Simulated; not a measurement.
Computed with an electronic-structure code on PBE0-D4/def2-TZVP structures; ΔE is electronic, products minus reactants. CCSD(T)/CBS adds triple-zeta CCSD(T) − MP2 to the extrapolated MP2 energy (def2 sets, frozen cores). DFT in def2-TZVPP. For Se outer-core shells are correlated without core-valence functions, which leaves a few kJ/mol of doubt a bond. Scalar relativity is left out up to krypton. Each species was taken in one conformer, which may not be the lowest.

Consider the ligand exchange at a B–S bond: `BSC(O)OC` + H₂Se → `B[SeH]` + `COC(O)S`.

```tsv
level	ΔE (kJ/mol)
PBE	21.8
MP2/def2-TZVPP	16.1
```

Q: What does CCSD(T)/CBS give? (An estimate is asked.)

A: Computed: +15.6 kJ/mol. The listed levels differ from it by 6.2, 0.5 kJ/mol.

Largest T1 diagnostic among the species: 0.014.

In def2-TZVPP, CCSD(T) changes the Hartree–Fock value by +6.6 kJ/mol (the triples alone add +2.5 kJ/mol) and MP2 changes it by +6.7 kJ/mol. The D4 term adds +4.3 kJ/mol with B3LYP and +2.6 kJ/mol with PBE0; it sums over pairs of atoms, weighted by their polarisabilities, and B3LYP, whose exchange is more repulsive, gets the larger term.

B3LYP here is the variant with VWN-RPA as its local correlation; programs differ in this.

CCSD(T)/CBS has its own doubt, a few kJ/mol and more with outer-core shells, so smaller differences from it don't rank the levels.

Wall times of runs on species here (3 to 13 atoms): PBE0-D4/def2-TZVPP single point (4 runs), 0.56 to 4 s each on 2 to 4 threads, plus one NVIDIA H100 GPU for one of the runs; PBE0-D4/def2-TZVP vibrational analysis (2 runs), 4.5 to 31 s each on 2 threads. They ran on AMD EPYC 7R13 or Intel Xeon 6975P-C (where recorded). Some hosts and some GPUs were shared, and the program was a development build.
